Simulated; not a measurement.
A set of 12 reactions (atomization), with CCSD(T)/CBS values in kJ/mol:

```csv
reaction,ΔE
`N[SiH]1SS1` → 3 H• + N• + 2 S• + Si•,2280.6
`[Cl][Al]([Cl])[Br]` → Al• + Br• + 2 Cl•,1254.2
`CO[Si](C)(C)C[Si](Cl)(Cl)OC` → 5 C• + 2 Cl• + 14 H• + 2 O• + 2 Si•,9779.5
`F[C@H]1C[C@@H]1F` → 3 C• + 2 F• + 4 H•,3611.2
`C[N](C)[InH]`• → 2 C• + 7 H• + In• + N•,3606.2
`F[Si]1([SiH3])CS1` → C• + F• + 5 H• + S• + 2 Si•,3467.8
`C[SiH](C)C#N` → 3 C• + 7 H• + N• + Si•,4784.2
`CC(C)(C)CS` → 5 C• + 12 H• + S•,6933.6
`CNC(O)F` → 2 C• + F• + 6 H• + N• + O•,4161.6
`C[O][Ge]([CH3])([CH3])[O]C(C)(C)C` → 7 C• + Ge• + 18 H• + 2 O•,10941.0
`[OH][GeH]([OH])[O][SiH3]` → Ge• + 6 H• + 3 O• + Si•,3840.4
`c1ccoc1` → 4 C• + 4 H• + O•,4148.3
```

Isolated molecules relaxed with PBE0-D4/def2-TZVP; ΔE leaves out vibrations. CBS: MP2 limit from def2 TZ/QZ plus the TZ coupled-cluster correction, frozen cores. Small cases extrapolate CCSD(T) itself. Functionals use def2-TZVPP. No spin–orbit coupling; open shells (•) take unrestricted orbitals. Spin–orbit coupling would lower the free atoms: a little for Al, C, Cl, F, O, S, Si; clearly for Br, Ge; strongly for In. Elements past krypton have def2 core potentials. For Br, Ge, In outer-core shells are correlated without core-valence functions, so the limit isn't a true one: a few kJ/mol of doubt a bond, and 10 to 20 or more in all where bonds break to atoms. Scalar relativity is left out up to krypton. One conformer a species, not always the lowest.

(1) Give the mean, mean absolute and largest difference (level minus CCSD(T)/CBS, kJ/mol) for: PBE-D4, ωB97X-V, ωB97M-V, B2PLYP, PBE, r2SCAN, MP2/def2-TZVPP, SCS-MP2/def2-TZVPP, CCSD(T)/def2-TZVPP, MP2/def2-QZVPP, SCS-MP2/def2-QZVPP, HF/CBS(def2), MP2/CBS(def2), CCSD/CBS(def2). (An estimate is asked.)

The largest T1 diagnostic in the set is 0.019, for `C[N](C)[InH]`• (customary mark 0.045).

CCSD(T)/CBS is a level of theory with its own doubt, and the functionals carry their triple-zeta basis error, so these figures describe this set and don't rank the functionals.

Results:

(1) The calculation gave: 
```csv
level,mean,mean absolute,largest
PBE-D4,89.2,95.9,185.1
ωB97X-V,11.7,16.0,27.5
ωB97M-V,10.8,19.3,-37.5
B2PLYP,-63.6,63.6,-143.6
PBE,58.0,71.0,168.1
r2SCAN,1.9,12.9,-40.7
MP2/def2-TZVPP,-41.2,50.7,-100.5
SCS-MP2/def2-TZVPP,-71.9,71.9,-150.4
CCSD(T)/def2-TZVPP,-125.8,125.8,-247.9
MP2/def2-QZVPP,33.2,37.2,89.1
SCS-MP2/def2-QZVPP,11.6,14.6,31.9
HF/CBS(def2),-1330.0,1330.0,-2833.3
MP2/CBS(def2),84.8,84.8,168.7
CCSD/CBS(def2),-75.6,75.6,-143.6
```

Wall times of runs on species here (4 to 28 atoms): PBE-D4/def2-TZVPP single point (12 runs), 1.6 to 8 s each on 2 to 11 threads, plus one NVIDIA H100 GPU for 3 of the runs; wB97X-V/def2-TZVPP single point (12 runs), 4.3 to 24 s each on 2 to 11 threads, plus one NVIDIA H100 GPU for 3 of the runs; PBE0-D4/def2-TZVP relaxation (12 runs), 12 to 66 s each on 2 to 11 threads, plus one NVIDIA H100 GPU for 6 of the runs; PBE0-D4/def2-TZVP vibrational analysis (6 runs), 46 s to 4.6 min each on 2 to 4 threads, plus one NVIDIA H100 GPU for one of the runs. They ran on various AMD EPYC, Arm Neoverse and Intel Xeon processors (where recorded). Some hosts and some GPUs were shared, and the program was a development build.
